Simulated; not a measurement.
Results of a calculation; reference values are marked as such.
Q: Valence configurations of Ts I (all share [Rn]). Code: a radial shooting solver on a logarithmic mesh with Libxc functionals. Model: Dirac Kohn-Sham, BLYP, spin-unpolarised, spherical densities, finite nucleus; open shells are shared between the two j in proportion to 2j + 1; Fermi nuclear charge, rms radius 6.13 fm (estimated from 0.836 A^(1/3) + 0.57 fm). Order these by energy: 5f14 6d9.5 7s1.5 7p6; 5f13.5 6d10 7s1.5 7p6; 5f13 6d10 7s2 7p6; 5f14 6d10 7s1 7p6; 5f14 6d9 7s2 7p6; 5f14 6d10 7s1.5 7p5.5; 5f14 6d9.5 7s2 7p5.5; 5f14 6d10 7s2 7p5.

A: From the lowest, in eV above it: 5f14 6d10 7s2 7p5 0.000; 5f14 6d10 7s1.5 7p5.5 8.339; 5f14 6d9.5 7s2 7p5.5 11.723; 5f14 6d10 7s1 7p6 16.820; 5f14 6d9.5 7s1.5 7p6 20.321; 5f14 6d9 7s2 7p6 24.012; 5f13.5 6d10 7s1.5 7p6 74.909; 5f13 6d10 7s2 7p6 135.27. A standard periodic table (an extrapolation for this element) lists [Rn] 5f14 6d10 7s2 7p5 as the ground configuration; this level of theory agrees among the configurations tried. The energies are those of spherical spin-averaged densities, not of single terms.

Run times: 8 timed runs behind this needed 0.17 s of wall time each, on one thread (processor not recorded).
